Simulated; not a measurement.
Reactions of `FB(Cl)Cl`.

Gas-phase electronic energies from the program, PBE0-D4/def2-TZVP geometries. CBS: MP2 limit from def2 TZ/QZ plus the TZ coupled-cluster correction, frozen cores. Small cases extrapolate CCSD(T) itself. DFT in def2-TZVPP. B3LYP here is the variant with VWN-RPA as its local correlation; programs differ in this. For Ga, Ge outer-core shells are correlated without core-valence functions, which leaves a few kJ/mol of doubt a bond. Scalar relativity is left out up to krypton. Each species was taken in one conformer, which may not be the lowest.

```
                                                               reaction  CCSD(T)/CBS(def2) (eV)
                                    `FB(Cl)Cl` + H₂O → `OB(Cl)Cl` + H–F                    0.00
                            `FB(Cl)Cl` + propene → `C=C(C)B(F)Cl` + HCl                    0.52
`FB(Cl)Cl` + `C#[C][Al]([CH3])[F]` → `C#CB(Cl)Cl` + `[CH3][Al]([F])[F]`                   -0.41
                            `FB(Cl)Cl` + `C=CSC` → `CSB(Cl)Cl` + `C=CF`                    0.97
                          `FB(Cl)Cl` + `CCCCSC` → `CSB(F)Cl` + `CCCCCl`                    0.20
                      `FB(Cl)Cl` + `CCCC(C)C` → `CC(C)CB(Cl)Cl` + `CCF`                    1.61
`FB(Cl)Cl` + `N=[C]([SiH3])[GeH3]` → `F[B](Cl)[GeH3]` + `N=C([SiH3])Cl`                       ?
                                     `FB(Cl)Cl` + NH₃ → `NB(F)Cl` + HCl                       ?
      `FB(Cl)Cl` + `C=C[SiH2][SiH2]O` → `O[SiH2]B(F)Cl` + `C=C[SiH2]Cl`                   -0.10
    `FB(Cl)Cl` + `N#[C][Ga]([F])[F]` → `N#CB(Cl)Cl` + `[F][Ga]([F])[F]`                       ?
```

(1) Fill in the missing values. (Estimate.)

Largest T1 diagnostic: 0.015, for `N#[C][Ga]([F])[F]`.

Extrapolated directly: `FB(Cl)Cl` + H₂O → `OB(Cl)Cl` + H–F.

Answers

(1) The calculation gave: `FB(Cl)Cl` + `N=[C]([SiH3])[GeH3]` → `F[B](Cl)[GeH3]` + `N=C([SiH3])Cl`: +0.91 eV; `FB(Cl)Cl` + NH₃ → `NB(F)Cl` + HCl: -0.45 eV; `FB(Cl)Cl` + `N#[C][Ga]([F])[F]` → `N#CB(Cl)Cl` + `[F][Ga]([F])[F]`: +0.66 eV.

Wall times of runs on species here (2 to 20 atoms): PBE0-D4/def2-TZVPP single point (30 runs), 0.15 to 12 s each on 2 to 4 threads, plus one NVIDIA H100 GPU for 3 of the runs; PBE0-D4/def2-TZVP vibrational analysis (26 runs), 0.8 s to 4.1 min each on 2 to 4 threads, plus one NVIDIA H100 GPU for 2 of the runs. They ran on various AMD EPYC, Arm Neoverse and Intel Xeon processors (where recorded). Some hosts and some GPUs were shared, so the times are rough. The program was a development build.
